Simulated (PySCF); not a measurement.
**How the electrostatic solvation energy scales with the dielectric constant**

System: H$_{3}$BO$_{2}$, singlet, at a GFN2-xTB geometry. Level: HF/6-31+G* (PySCF). Sums are taken with unrounded values, so a last digit can differ.

IEF-PCM at a fixed geometry gives E(solvent) - E(gas) = -7.65 kcal/mol in water (ε = 78.3553). Other solvents: methanol (ε = 32.613), dichloromethane (ε = 8.93), toluene (ε = 2.3741).

Task: Estimate the other solvents by scaling with f(ε) = (ε - 1)/(2ε + 1) (Onsager, for a dipole).

Result: f = 0.4905 for water; each estimate is -7.65 × f(ε)/0.4905.
| solvent | f(ε) | estimate (kcal/mol) | IEF-PCM run (kcal/mol) |
|---|---|---|---|
| methanol | 0.4774 | -7.44 | -7.42 |
| dichloromethane | 0.4205 | -6.56 | -6.47 |
| toluene | 0.2390 | -3.73 | -3.57 |
The scaling leaves out higher multipoles, the cavity's shape and the solute's polarisation. Cavity and dispersion terms are in neither column.
